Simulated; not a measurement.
A set of 12 reactions (group exchange), with CCSD(T)/CBS values in kJ/mol:

```json
{"reaction": "`C[Te]/C=C/F` + `CC` → `CC[Te]C` + `C=CF`", "ΔE": "4.0"}
{"reaction": "`N[SiH2][SiH](O)F` + `[SiH3]I` → `N[SiH2][SiH](F)[SiH3]` + `OI`", "ΔE": "343.4"}
{"reaction": "`CC1(C)CO1` + `FCS[SiH3]` → `CC(F)S[SiH3]` + `CC1CO1`", "ΔE": "3.4"}
{"reaction": "`FC([SiH3])(Cl)Br` + `ClBCl` → `[SiH3]B(Cl)Cl` + `FC(Cl)Br`", "ΔE": "4.2"}
{"reaction": "`[AlH2][SiH2][SiH3]` + `C[CH2][GeH3]` → `C[CH]([AlH2])[GeH3]` + `[SiH3][SiH3]`", "ΔE": "14.2"}
{"reaction": "`BC=C` + `COCO` → `BCOCO` + `C=C`", "ΔE": "22.8"}
{"reaction": "`N=[CH][GeH2][CH2]Cl` + `C#C` → `C#[C][GeH2][CH2]Cl` + `C=N`", "ΔE": "-37.5"}
{"reaction": "`FBSCF` + `FBS` → `FBBF` + `FCSS`", "ΔE": "227.4"}
{"reaction": "`O[Si](O)(F)[SeH]` + `B[CH2][GeH3]` → `B[CH2][GeH2][SeH]` + `O[SiH](O)F`", "ΔE": "-3.3"}
{"reaction": "`CBN` + `[CH3][GeH3]` → `C[BH][GeH2][CH3]` + NH₃", "ΔE": "149.9"}
{"reaction": "`O=C/N=C\\[SiH3]` + `[AlH2][O][SiH2][AlH2]` → `[AlH2][SiH2][O][AlH][SiH3]` + `C=NC=O`", "ΔE": "-71.0"}
{"reaction": "`[OH][GeH2][NH][SiH](O)Cl` + `C#C` → `C#[C][GeH2][OH]` + `N[SiH](O)Cl`", "ΔE": "20.7"}
```

Program: an electronic-structure code. Geometries: PBE0-D4/def2-TZVP. ΔE: electronic, gas phase. CCSD(T)/CBS is the MP2 limit (def2-TZVPP, def2-QZVPP) plus CCSD(T) − MP2 in def2-TZVPP, frozen cores. This one scheme is used for every species. Double bonds are as drawn, so ΔE can hold a change between cis and trans. Functionals use def2-TZVPP. Elements past krypton have def2 core potentials. For Br, Ge, I, Se, Te outer-core shells are correlated without core-valence functions, which leaves a few kJ/mol of doubt a bond. Scalar relativity is left out up to krypton. One conformer a species, not always the lowest. Close contacts that the SMILES don't draw, and that count in the energies: H···Al 1.82 Å in `[AlH2][SiH2][O][AlH][SiH3]`.

Problem. Give the mean, mean absolute and largest difference (level minus CCSD(T)/CBS, kJ/mol) for: r2SCAN-D4, PBE0-D4, ωB97X-V, ωB97M-V, B2PLYP, HF/def2-TZVPP, MP2/def2-TZVPP, SCS-MP2/def2-TZVPP, CCSD/def2-TZVPP, CCSD(T)/def2-TZVPP, HF/def2-QZVPP, HF/CBS(def2), MP2/CBS(def2), CCSD/CBS(def2). (Best estimate.)

Solution. The program gave:
```tsv
level	mean	mean absolute	largest
r2SCAN-D4	-0.2	5.5	-20.1
PBE0-D4	-2.5	6.2	-26.1
ωB97X-V	-0.1	2.7	-6.0
ωB97M-V	1.2	2.5	8.8
B2PLYP	2.1	4.3	18.8
HF/def2-TZVPP	6.8	13.7	67.2
MP2/def2-TZVPP	3.5	6.8	23.2
SCS-MP2/def2-TZVPP	2.5	6.5	18.6
CCSD/def2-TZVPP	1.1	3.5	11.0
CCSD(T)/def2-TZVPP	0.6	2.2	7.1
HF/def2-QZVPP	6.7	13.7	68.4
HF/CBS(def2)	6.6	13.7	68.6
MP2/CBS(def2)	2.9	5.1	23.3
CCSD/CBS(def2)	0.6	2.1	9.5
```

The largest T1 diagnostic in the set is 0.017, for `O=C/N=C\[SiH3]` (customary mark 0.02).

CCSD(T)/CBS is a level of theory with its own doubt, and the functionals carry their triple-zeta basis error, so these figures describe this set and don't rank the functionals.

Wall times of runs on species here (3 to 13 atoms): PBE0-D4/def2-TZVPP single point (47 runs), 0.4 to 7 s each on 2 to 4 threads, plus one NVIDIA H100 GPU for one of the runs; wB97X-V/def2-TZVPP single point (47 runs), 0.85 to 15 s each on 2 to 4 threads, plus one NVIDIA H100 GPU for one of the runs; wB97M-V/def2-TZVPP single point (47 runs), 1.1 to 22 s each on 2 to 4 threads, plus one NVIDIA H100 GPU for one of the runs; CCSD(T)/def2-QZVPP single point (11 runs), 5 s to 4.8 min each on 2 to 4 threads, plus one NVIDIA H100 GPU for 5 of the runs; PBE0-D4/def2-TZVP relaxation (47 runs), 2.4 to 92 s each on 2 to 4 threads, plus one NVIDIA H100 GPU for one of the runs; PBE0-D4/def2-TZVP vibrational analysis (34 runs), 5 s to 5 min each on 2 to 4 threads. They ran on various AMD EPYC, Arm Neoverse and Intel Xeon processors (where recorded). Some hosts and some GPUs were shared, so the times are rough. The program was a development build.
